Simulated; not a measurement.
All-electron atom: Ra58+ in [Ar] 3d10 4s2. All-electron calculation, Dirac Kohn-Sham, exchange-only PBE, spin-unpolarised, spherical densities, finite nucleus; Fermi nuclear charge, rms radius 5.7211 fm. Program: a radial shooting solver on a logarithmic mesh with Libxc functionals.

Normalised radial functions P(r) = r R(r) (large component), r in bohr:

r	3d3/2
0.001845	0.0009
0.002624	0.0020
0.003761	0.0045
0.005348	0.0104
0.007604	0.0242
0.01081	0.0560
0.01537	0.1278
0.02204	0.2862
0.03133	0.5926
0.04455	1.1203
0.06335	1.8555
0.09007	2.5534
0.1291	2.7138
0.1836	2.0111
0.261	0.9087
0.3712	0.2040
0.5278	0.0169
0.7564	0.0003

3d3/2: eigenvalue -6446.8 eV, 0 radial nodes, <r> = 0.139 bohr, 90 % of the charge inside 0.214 bohr.

Cost: the calculation behind this needed 0.06 s (wall time) on one thread (processor not recorded).
